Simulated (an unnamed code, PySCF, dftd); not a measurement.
Species: C3H8S, charge 0, singlet. C3H8S (SMILES C(C)CS).
B3LYP-D3(BJ)/def2-TZVP minimum from the unnamed code:
```xyz
12

C     -2.4057     0.1959    -0.1095
C     -0.9818     0.3628     0.4177
C      0.0462    -0.3022    -0.4884
S      1.7678    -0.2020     0.1171
H     -2.6783    -0.8597    -0.1806
H     -3.1274     0.6822     0.5488
H     -2.5142     0.6342    -1.1043
H     -0.7434     1.4264     0.5089
H     -0.8972    -0.0589     1.4217
H     -0.0003     0.1052    -1.4992
H     -0.1489    -1.3738    -0.5657
H      1.8724     1.1370     0.0777
```

Quantity: enthalpy of formation at 298 K (by atomisation, with rigid-rotor harmonic-oscillator terms from PySCF's Hessian at B3LYP-D3(BJ)/def2-TZVP and the atoms' measured values of the G2/97 table; no spin-orbit terms), in kcal/mol. Radicals and triplets start from unrestricted determinants; spin-orbit coupling is neglected. Cores are frozen in correlated methods. Rows without X2C or -DK are non-relativistic. CBS(X,Y): correlation extrapolated as X^-3, Hartree-Fock from the larger set. A bracket is a step between two methods taken in the basis named. The functionals are non-relativistic, so their misses hold any scalar relativity. Double hybrids freeze cores in their MP2 part. 'core' is core correlation in cc-pwCVTZ (1s frozen past Ne), 'X2C' scalar relativity in cc-pVTZ-DK, both at CCSD(T). For partners of very few electrons the exact lower level stands in for a higher one.

Measured: -16.2 kcal/mol, -67.8 kJ/mol (CRC Handbook, as tabulated in the package chemicals); atomic spin-orbit terms, which the calculations lack, would raise the computed values.

```
level                                                                                        program  enthalpy of formation at 298 K (kcal/mol)  error against that value
------------------------------------------------------------------------------------  --------------  -----------------------------------------  ------------------------
HF/cc-pV(T+d)Z                                                                               unnamed                                      249.1                     265.3
PBE-D3(BJ)/def2-TZVPD                                                                unnamed + dftd3                                      -32.9                     -16.7
B3LYP-D4/def2-TZVPD                                                                  unnamed + dftd4                                      -15.1                       1.1
CAM-B3LYP/def2-TZVPD                                                                         unnamed                                      -14.1                       2.1
B2PLYP-D3(BJ)/def2-TZVPD                                                             unnamed + dftd3                                       -4.8                      11.4
CCSD/cc-pV(D+d)Z                                                                             unnamed                                       64.9                      81.1
CCSD/cc-pV(T+d)Z                                                                             unnamed                                       20.2                      36.4
CCSDT(Q)/cc-pV(D+d)Z                                                                         unnamed                                       55.4                      71.6
CCSD(T)/CBS(cc-pV(T+d)Z,cc-pV(Q+d)Z) + [CCSDT(Q) - CCSD(T)]/cc-pV(D+d)Z + core + X2C         unnamed                                      -19.2                      -3.0
```

The highest level lies far from the tabulated value, which was not checked at its source: another state or conformer, missing terms or a fault of the table are possible.
